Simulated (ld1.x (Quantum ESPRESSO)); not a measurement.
## Cutoff test, technetium (Tc), TM

* Element: Tc (Z = 43)
* Generator: ld1.x (Quantum ESPRESSO) 7.5
* Type: norm-conserving Troullier–Martins (Kleinman–Bylander form)
* Functional: Wu–Cohen
* Relativity: scalar-relativistic
* Frozen core: [Kr]
* Valence charge: 7
* Reference configuration: 4d5 5s1.5 5p0.5
* Partial waves: 5s (bound): rc 2.75 bohr; 4d (bound): rc 1.85 bohr; 5p (bound): rc 3.70 bohr
* Local potential: the p channel
* Core correction: a·sin(br)/r model core inside 1.50 bohr

The pseudo-atom Hamiltonian at the reference potential is diagonalised in spherical Bessel functions j_l(qr) that vanish at 20 bohr, with q² up to the cutoff. All-electron valence levels (Ry): 5s -0.4100, 4d -0.5418, 5p -0.1277.

Task: How do the lowest levels (Ry) of each channel move with the cutoff, and are there ghosts?

Result:

```json
{"cutoff (Ry)": "8", "s #1": "-0.4070", "s #2": "-0.0141", "d #1": "0.0283", "d #2": "0.0977", "p #1": "-0.1276", "f #1": "0.0929", "Σ f·Δε (mRy)": "2855.2"}
{"cutoff (Ry)": "10", "s #1": "-0.4077", "s #2": "-0.0142", "d #1": "0.0212", "d #2": "0.0832", "p #1": "-0.1276", "f #1": "0.0929", "Σ f·Δε (mRy)": "2818.4"}
{"cutoff (Ry)": "15", "s #1": "-0.4096", "s #2": "-0.0143", "d #1": "-0.1036", "d #2": "0.0473", "p #1": "-0.1277", "f #1": "0.0929", "Σ f·Δε (mRy)": "2191.3"}
{"cutoff (Ry)": "18", "s #1": "-0.4099", "s #2": "-0.0143", "d #1": "-0.2788", "d #2": "0.0426", "p #1": "-0.1277", "f #1": "0.0929", "Σ f·Δε (mRy)": "1315.0"}
{"cutoff (Ry)": "21", "s #1": "-0.4099", "s #2": "-0.0143", "d #1": "-0.3741", "d #2": "0.0415", "p #1": "-0.1277", "f #1": "0.0929", "Σ f·Δε (mRy)": "838.7"}
{"cutoff (Ry)": "30", "s #1": "-0.4100", "s #2": "-0.0143", "d #1": "-0.5029", "d #2": "0.0406", "p #1": "-0.1277", "f #1": "0.0929", "Σ f·Δε (mRy)": "194.5"}
{"cutoff (Ry)": "35", "s #1": "-0.4100", "s #2": "-0.0143", "d #1": "-0.5293", "d #2": "0.0404", "p #1": "-0.1277", "f #1": "0.0929", "Σ f·Δε (mRy)": "62.5"}
{"cutoff (Ry)": "40", "s #1": "-0.4100", "s #2": "-0.0143", "d #1": "-0.5387", "d #2": "0.0403", "p #1": "-0.1277", "f #1": "0.0929", "Σ f·Δε (mRy)": "15.5"}
{"cutoff (Ry)": "45", "s #1": "-0.4100", "s #2": "-0.0143", "d #1": "-0.5408", "d #2": "0.0403", "p #1": "-0.1277", "f #1": "0.0929", "Σ f·Δε (mRy)": "5.0"}
{"cutoff (Ry)": "55", "s #1": "-0.4100", "s #2": "-0.0143", "d #1": "-0.5417", "d #2": "0.0403", "p #1": "-0.1277", "f #1": "0.0929", "Σ f·Δε (mRy)": "0.5"}
{"cutoff (Ry)": "60", "s #1": "-0.4100", "s #2": "-0.0143", "d #1": "-0.5417", "d #2": "0.0403", "p #1": "-0.1277", "f #1": "0.0929", "Σ f·Δε (mRy)": "0.5"}
{"cutoff (Ry)": "400", "s #1": "-0.4100", "s #2": "-0.0143", "d #1": "-0.5418", "d #2": "0.0403", "p #1": "-0.1277", "f #1": "0.0929", "Σ f·Δε (mRy)": "0.0"}
```

Result: no extra level below or beside the all-electron valence levels (s, d, p, f tested); 10 mRy is reached at 45 Ry and 1 mRy at 50 Ry.

Its largest configuration-test error is -325 meV.

The run behind this needed 1.2 s on one thread (processor not recorded).
